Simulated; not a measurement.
All-electron atom: Fr LVII in [Ar] 3d9.75 4s2 4p1.25 (fractional occupations, a model configuration). All-electron calculation, non-relativistic Kohn-Sham, PBE, spin-polarised, spherical densities, point nucleus; open shells are filled with parallel spins first (spin-orbit coupling, left out, can overturn this in heavy ions); relativity is left out, which matters for an element this heavy. Program: a radial shooting solver on a logarithmic mesh with Libxc functionals.

Normalised radial functions P(r) = r R(r), r in bohr:

```
   r/bohr * 3p up, o 4p up, + 4d up (the largest magnitude, 2.63, reaches the edge; | marks zero, & curves that meet)
0.0008291                             &
 0.001179                             &
  0.00169                             &
 0.002422                             &
 0.003472                             &*
 0.004936                             +&
 0.007075                             + o*
  0.01014                             +  o *
  0.01442                             |+   o  *
  0.02067                             |+     o    *
  0.02963                             |  +     o      *
  0.04246                             |     +  o      *
  0.06038                             |   o    *+
  0.08654                      *o     |             +
    0.124     *         o             |          +
   0.1764  *                    o   + |
   0.2528            + *              |             o
   0.3624         +               *   |                    o
   0.5194                    +        *        o
   0.7385                            +*o
    1.059                             &
```

3p up: eigenvalue -6499.5 eV, 1 radial node at r = 0.0749 bohr, <r> = 0.169 bohr, 90 % of the charge inside 0.250 bohr. 4p up: eigenvalue -3313.9 eV, 2 radial nodes at r = 0.0701, 0.197 bohr, <r> = 0.336 bohr, 90 % of the charge inside 0.476 bohr. 4d up (empty): eigenvalue -3128.7 eV, 1 radial node at r = 0.170 bohr, <r> = 0.320 bohr, 90 % of the charge inside 0.464 bohr.

The run behind this took 0.19 s of wall time on one thread (processor not recorded).
